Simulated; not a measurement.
All-electron atom: Cs I in [Xe] 6s1. Method: scalar-relativistic Kohn-Sham, BLYP, spin-unpolarised, spherical densities, finite nucleus; Fermi nuclear charge, rms radius 4.8041 fm; computed with a radial shooting solver on a logarithmic mesh with Libxc functionals.

X-ray form factor f0, the Fourier transform of the density (f0(0) = 55):

| sin(theta)/lambda (1/angstrom) | f0 (electrons) |
|---|---|
| 0.05 | 53.585 |
| 0.1 | 50.642 |
| 0.15 | 47.297 |
| 0.2 | 43.906 |
| 0.25 | 40.742 |
| 0.3 | 37.929 |
| 0.4 | 33.240 |
| 0.5 | 29.371 |
| 0.6 | 26.068 |
| 0.8 | 21.074 |
| 1 | 17.886 |
| 1.25 | 15.150 |
| 1.5 | 12.810 |
| 2 | 8.859 |

Time and hardware: the run behind this took 0.18 s on one thread (processor not recorded).
